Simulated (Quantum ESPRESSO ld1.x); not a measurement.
The numbers below are computed, except where a source is named.
Q: These are the eigenvalues of the occupied orbitals of an atom or ion with whole-number occupations (eV). Code: ld1.x of Quantum ESPRESSO 7.5. Model: scalar-relativistic Kohn-Sham, LDA (Slater exchange, VWN5 correlation), spin-polarised, spherical densities, point nucleus.

1s up: -113206
1s down: -113206
2s up: -21269.6
2s down: -21269.4
2p up: -17771.2
2p down: -17771.0
3s up: -5522.83
3s down: -5522.71
3p up: -4549.47
3p down: -4549.35
3d up: -3692.43
3d down: -3692.26
4s up: -1567.24
4s down: -1567.03
4p up: -1248.89
4p down: -1248.68
4d up: -924.539
4d down: -924.293
4f up: -578.932
4f down: -578.669
5s up: -518.362
5s down: -517.470
5p up: -418.013
5p down: -417.025
5d up: -309.680
5d down: -308.671

Which element is it, and in what charge state? The configuration may be excited. Open shells, if any, are filled with parallel spins first.

A: Z = 91, protactinium, charge +14: Pa14+ in [Xe] 4f14 5d9. The list shows which subshells hold electrons but not how many an open one holds; the 1s level, -4160.3 hartree, gives Z - s = 91.2 by -(Z - s)^2/2, which with screening and relativity narrows Z to a few neighbours, and the depths of the outer levels then fix element, charge and occupations together.

The calculation behind this took 0.85 s (wall time) on one thread (processor not recorded).
